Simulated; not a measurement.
Reaction (substitution at a C–S bond): `CSS` + `[SH][Zn][Cl]` → `C[S][Zn][Cl]` + `SS`

Gas-phase electronic energies from the program, PBE0-D4/def2-TZVP geometries. CBS: MP2 limit from def2 TZ/QZ plus the TZ coupled-cluster correction, frozen cores. This one scheme is used for every species. DFT in def2-TZVPP. Scalar relativity is left out up to krypton. One conformer a species, not always the lowest.

`CSS`:

Z-matrix (Å, degrees):
```
C
S 1 1.802
H 1 1.089 2 110.8
H 1 1.090 2 111.1 3 123.0
H 1 1.093 2 106.0 3 -118.4
S 2 2.037 1 103.0 3 -56.7
H 6 1.349 2 99.3 1 -87.6
```

`[SH][Zn][Cl]`:

```xyz
4

S    -0.575    1.121   -1.017
Zn   -0.174   -0.282    0.566
Cl    0.191   -1.639    2.120
H     0.557    0.800   -1.669
```

`C[S][Zn][Cl]`:

```xyz
7

C    -0.321    1.117    0.304
S     0.303   -0.302    1.266
Zn    0.557   -1.803   -0.254
Cl    0.809   -3.278   -1.726
H     0.399    1.450   -0.441
H    -0.472    1.922    1.023
H    -1.275    0.895   -0.172
```

`SS`:

```xyz
4

S     1.001    0.347    0.380
S    -0.679    0.435   -0.784
H     0.414    0.076    1.561
H    -0.735   -0.858   -1.157
```

Problem. Is it downhill or uphill in electronic energy at CCSD(T)/CBS, and by how much? (Estimate.)

Solution. The calculation gave: Uphill: ΔE = +28.7 kJ/mol.

Problem. What do these levels give: r2SCAN0-D4, r2SCANh, BHLYP, MP2/def2-SVP, CCSD(T)/def2-TZVPP, MP2/def2-QZVPP? (Best estimate.)

Solution. Computed: r2SCAN0-D4 30.2, r2SCANh 29.8, BHLYP 28.1, MP2/def2-SVP 27.2, CCSD(T)/def2-TZVPP 28.8, MP2/def2-QZVPP 30.3 kJ/mol.

Largest T1 diagnostic among the species: 0.014.

Leaving LDA and LC-ωPBE aside and taking each functional with its dispersion term where it has one, the values, not all of them listed here, spread over 4.0 kJ/mol, from BLYP-D4 to r2SCAN0-D4. LDA lies +3.5 kJ/mol from PBE without D4. At CCSD(T), def2-SVP lies −3.2 kJ/mol from the extrapolated value and def2-TZVPP +0.1 kJ/mol.

Wall times of runs on species here (4 to 7 atoms): CCSD(T)/def2-SVP single point (2 runs), 0.2 to 1 s each on 2 threads; PBE0-D4/def2-TZVPP single point (4 runs), 0.65 to 2.2 s each on 2 to 4 threads; MP2/def2-QZVPP single point, 11 s on 2 threads; PBE0-D4/def2-TZVP vibrational analysis (4 runs), 11 to 57 s each on 2 to 4 threads. They ran on Arm Neoverse V2 or Intel Xeon 6975P-C (where recorded). Some hosts were shared with other jobs. The program was a development build.
